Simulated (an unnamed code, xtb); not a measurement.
One start relaxed at several levels (xtb for GFN2-xTB, else the unnamed code in def2-TZVP; correlated levels with the program's default frozen cores; the unnamed code runs restricted): [CH2F]+, start shape: T-shaped, trans H/H.

```xyz
4

C      0.0170    -0.2375     0.2180
H      0.3380     0.4429     0.9342
H     -0.3039    -0.9179    -0.4982
F     -0.0511     0.7124    -0.6539
```
Charge +1, spin multiplicity 1.

Bonds are judged by distance (1.2 times the sum of covalent radii, 1.32 for bridging hydrogen, 1.5 where pieces are held stiffly; atoms across a flat four-ring of two O, N, S or halogen bridges, and doubly bridged s-block atoms, are not joined).

```csv
level,first stationary point,lowering from it (kcal/mol),final structure,point group,C–F bonds (Å),C–H bonds (Å),lowest mode (cm⁻¹),"rough cost (core-s, shared machine)"
GFN2-xTB,minimum,0.0,"same bonds, trigonal planar",C2v,1.227,1.109,1008,-
HF,minimum,0.0,"same bonds, trigonal planar",C2v,1.210,1.083,1338,6
MP2,minimum,0.0,"same bonds, trigonal planar",C2v,1.230,1.092,1268,20
CCSD(T),minimum,0.0,"same bonds, trigonal planar",C2v,___,___,___,100
```

### Question
Estimate the withheld CCSD(T) entries.

### Answer

- CCSD(T), C–F bonds (Å): 1.233
- CCSD(T), C–H bonds (Å): 1.096
- CCSD(T), lowest mode (cm⁻¹): 1254
